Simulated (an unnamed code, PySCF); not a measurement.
Isomers of CH3BN2. Gas-phase values, no solvent. One relaxed conformer stands for each flexible species; it need not be the lowest. Strings in code marks are SMILES. Quantity: electronic energy of isomers of CH3BN2 relative to `N#CBN` (C–B–N–H torsion 180°). Level 1: PBE-D3(BJ)/def2-TZVP // r2SCAN-D4/def2-TZVP (PySCF). Level 2: frozen-core CCSD(T)/cc-pVTZ // r2SCAN-D4/def2-TZVP (unnamed code).

| case | level 1 (kcal/mol) | level 2 (kcal/mol) |
|---|---|---|
| `[H]/N=B/N=C` (C–N–B–N torsion 180°) | 23.2 | 30.5 |
| `BN=C=N` (H–B–N–C torsion 1°) | 24.7 | 36.9 |
| `BNC#N` (H–B–N–C torsion 0°) | 26.0 | 28.3 |
| `[H]/N=C\N=B` (B–N–C–N torsion 179°) | 31.1 | 38.3 |
| `[H]/N=C\B=N` (N–B–C–N torsion 0°) | 32.6 | withheld |
| `N=C=BN` (C–B–N–H torsion 0°) | 54.5 | 65.3 |

Q: Fit level 2 = a + b·x to the 5 complete rows by least squares, with x = level 1 in kcal/mol. Give a, b and the rms residual, and predict the withheld value.

A: Means of the 5 rows: x̄ = 31.9, ȳ = 39.86 kcal/mol. Σ(x − x̄)² = 673.74 and Σ(x − x̄)(y − ȳ) = 747.14, so b = 1.109 and a = ȳ − b·x̄ = 4.48 kcal/mol. The rms residual is 3.20 kcal/mol. At x = 32.6 the line gives 40.6 kcal/mol. The run for `[H]/N=C\B=N` (N–B–C–N torsion 0°) gave 37.7 kcal/mol, so the line is off by 2.9 kcal/mol, within twice the rms residual.

Codes: unnamed code, PySCF.
